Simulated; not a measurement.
Cost and result for the atomization energy of C2H4O2Si (`O=C1OC1[SiH3]`) (9 atoms, 9 bonds).

Cartesian coordinates in Å:
```
O 1.878 1.935 -0.114
C 1.276 0.972 -0.438
O 1.516 -0.254 -0.868
C 0.066 0.217 -0.679
Si -0.895 -0.656 0.684
H -0.419 0.384 -1.640
H -1.223 -2.032 0.240
H -0.058 -0.684 1.906
H -2.141 0.118 0.909
```

The species carries charge 0 and has multiplicity 1. The structure was optimised at the PBE0-D4/def2-TZVP level. Program: an electronic-structure code. All runs use 2 threads of an Arm Neoverse V1 on a shared host. Times are those of one run each, without the atoms' runs, and a repeat can differ threefold. Electronic energies, without spin–orbit coupling; frozen cores. CCSD(T)/CBS adds CCSD(T) − MP2 in def2-TZVPP to the MP2 limit, and its time is that of the two runs behind it. T1 = 0.016. B3LYP takes the VWN-RPA correlation (the form of Gaussian; ORCA's B3LYP/G). HSE06 is the plane-wave form, built on full-range PBE exchange.

CCSD(T)/CBS is a level of theory with its own doubt, some kJ/mol a heavy atom from the limit and from the frozen cores, so smaller differences don't rank the functionals.

| level | functions | wall time |
| --- | --- | --- |
| LDA (SPW92)/def2-TZVPP | 222 | 1.7 s |
| BLYP-D4/def2-TZVPP | 222 | 2.9 s |
| PBE-D4/def2-TZVPP (with forces) | 222 | 3.5 s |
| PBE0-D4/def2-TZVPP | 222 | 4.1 s |
| HSE06-D4/def2-TZVPP | 222 | 4.4 s |
| B3LYP-D4/def2-TZVPP (with forces) | 222 | 6 s |
| CCSD(T)/def2-SVP | 94 | 6 s |
| r2SCAN-D4/def2-TZVPP (with forces) | 222 | 6.5 s |
| r2SCANh-D4/def2-TZVPP | 222 | 7 s |
| PBE-QIDH/def2-TZVPP | 222 | 8 s |
| MP2/def2-QZVPP | 418 | 28 s |
| CCSD(T)/def2-TZVPP | 222 | 2.5 min |
| CCSD(T)/CBS(def2) | – | 3 min |

Q: What atomization energy does each give, and how far from CCSD(T)/CBS? (An estimate is asked.)

A: the program gave:
| level | atomization (kcal/mol) | difference from CCSD(T)/CBS | per bond |
| --- | --- | --- | --- |
| LDA (SPW92)/def2-TZVPP | 982.7 | 149.8 | 16.6 |
| BLYP-D4/def2-TZVPP | 841.0 | 8.1 | 0.9 |
| PBE-D4/def2-TZVPP (with forces) | 866.1 | 33.2 | 3.7 |
| PBE0-D4/def2-TZVPP | 837.5 | 4.6 | 0.5 |
| HSE06-D4/def2-TZVPP | 838.4 | 5.5 | 0.6 |
| B3LYP-D4/def2-TZVPP (with forces) | 832.9 | 0.0 | 0.0 |
| CCSD(T)/def2-SVP | 786.6 | -46.3 | -5.1 |
| r2SCAN-D4/def2-TZVPP (with forces) | 841.4 | 8.5 | 0.9 |
| r2SCANh-D4/def2-TZVPP | 831.5 | -1.4 | -0.2 |
| PBE-QIDH/def2-TZVPP | 827.4 | -5.5 | -0.6 |
| MP2/def2-QZVPP | 848.5 | 15.6 | 1.7 |
| CCSD(T)/def2-TZVPP | 808.8 | -24.1 | -2.7 |
| CCSD(T)/CBS(def2) | 832.9 | 0.0 | 0.0 |

From PBE to PBE0 (25 % exact exchange), in def2-TZVPP and without D4, the atomization energy moves by −27.9 kcal/mol: exact exchange takes away binding that semilocal exchange gives to molecules. Leaving LDA and LC-ωPBE aside and taking each functional with its dispersion term where it has one, the values, not all of them listed here, spread over 72.7 kcal/mol, from BHLYP-D4 to PBE-D4. LDA lies +120.6 kcal/mol from PBE without D4, its usual overbinding. At CCSD(T), def2-SVP lies −46.3 kcal/mol from the extrapolated value and def2-TZVPP −24.1 kcal/mol: correlation converges slowly with the basis, and small sets miss more of it in the bonded molecule than in its fragments.
